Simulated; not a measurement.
Consider the redistribution: `[OH][SnH]([Cl])[Cl]` + `COB(Br)OC` → `C[O][SnH]([Cl])[Cl]` + `COB(O)Br`.

Gas-phase electronic energies from the program, PBE0-D4/def2-TZVP geometries. CBS: MP2 limit from def2 TZ/QZ plus the TZ coupled-cluster correction, frozen cores. def2 core potentials past Kr. For Br, Sn outer-core shells are correlated without core-valence functions, which leaves a few kJ/mol of doubt a bond. Scalar relativity is left out up to krypton. One conformer a species, not always the lowest.

| level | ΔE (kcal/mol) |
| --- | --- |
| HF/def2-TZVPP | 1.5 |
| MP2/def2-TZVPP | 0.7 |

Question: What does CCSD(T)/CBS give? (Best estimate.)

Answer: Computed: +0.6 kcal/mol. The listed levels differ from it by 0.9, 0.1 kcal/mol.

Largest T1 diagnostic among the species: 0.013.

Leaving LDA and LC-ωPBE aside and taking each functional with its dispersion term where it has one, the values, not all of them listed here, spread over 0.9 kcal/mol, from PBE-D4 to CAM-B3LYP-D4.

CCSD(T)/CBS has its own doubt, a few kJ/mol and more with outer-core shells, so smaller differences from it don't rank the levels.

Wall times of runs on species here: PBE0-D4/def2-TZVP vibrational analysis (3 runs), 2.1 to 3.1 min each. They ran on 2 to 4 threads of Arm Neoverse V1 (where recorded), plus one NVIDIA H100 GPU for one of the runs. Some shared hosts and GPUs; development build.
